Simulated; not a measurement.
Effect of the nuclear size on the curium ion Cm8+, [Hg] 5f5 6p3. Method: Dirac Kohn-Sham, relativistic LDA (MacDonald-Vosko exchange, VWN5 correlation), spin-unpolarised, spherical densities, finite nucleus; open shells fill j = l - 1/2 first; Fermi nuclear charge, rms radius 5.8153 fm; computed with a radial shooting solver on a logarithmic mesh with Libxc functionals. The rms radius is varied about that value; shifts are against it.

| rms radius (fm) | total energy shift (eV) | density at nucleus (e/bohr^3) | 1s1/2 shift (meV) | 2s1/2 shift (meV) | 5p1/2 shift (meV) | 6s1/2 shift (meV) | 6p1/2 shift (meV) | 5f5/2 shift (meV) | 7s1/2 (empty) shift (meV) |
|---|---|---|---|---|---|---|---|---|---|
| 5.0593 | -128 | 9.284e+06 | -48800 | -8580 | -8.03 | -33.6 | -0.804 | 4.69 | -10.9 |
| 5.2803 | -91.6 | 9.04e+06 | -34800 | -6120 | -5.73 | -24.0 | -0.575 | 3.34 | -7.76 |
| 5.8153 | 0 | 8.51e+06 | 0.000 | 0.000 | 0.000 | 0.000 | 0.000 | 0.000 | 0.000 |
| 6.17 | 62.6 | 8.201e+06 | 23800 | 4180 | 3.94 | 16.3 | 0.398 | -2.28 | 5.29 |
| 6.926 | 200 | 7.627e+06 | 76100 | 13400 | 12.7 | 52.3 | 1.29 | -7.31 | 17.0 |

Slopes of the eigenvalues against <r^2> in GHz/fm^2, as finite differences over the two radii next to the reference (eigenvalue slopes, not the field-shift constants of lines): 1s1/2 1390000, 2s1/2 244000, 5p1/2 230, 6s1/2 956, 6p1/2 23.1, 5f5/2 -134, 7s1/2 (empty) 310.

Timing: 5 timed runs behind this needed 0.26 s of wall time each, on one thread (processor not recorded).
